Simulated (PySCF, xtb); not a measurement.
Ga(H)3(SH2) (GaH5S), SMILES S.[GaH3] (of its parts, which are bonded in the computed structure), neutral, multiplicity 1.

Harmonic wavenumbers (cm⁻¹) from GFN2-xTB in xtb 6.7.1 at its own minimum, in rising order: 118, 197, 300, 353, 457, 466, 618, 706, 714, 1111, 1637, 1764, 1800, 2382, 2385.

Problem. What does B3LYP-D3(BJ)/def2-TZVP (PySCF) give at its own minimum? (Estimate from the structure and the level; the computed values follow.)

Solution. 106, 157, 286, 315, 492, 539, 716, 749, 750, 1210, 1922, 1927, 1934, 2677, 2690. Paired by order, the mean absolute difference is 111 cm⁻¹ and the zero-point energies are 21.5 and 23.5 kcal/mol.
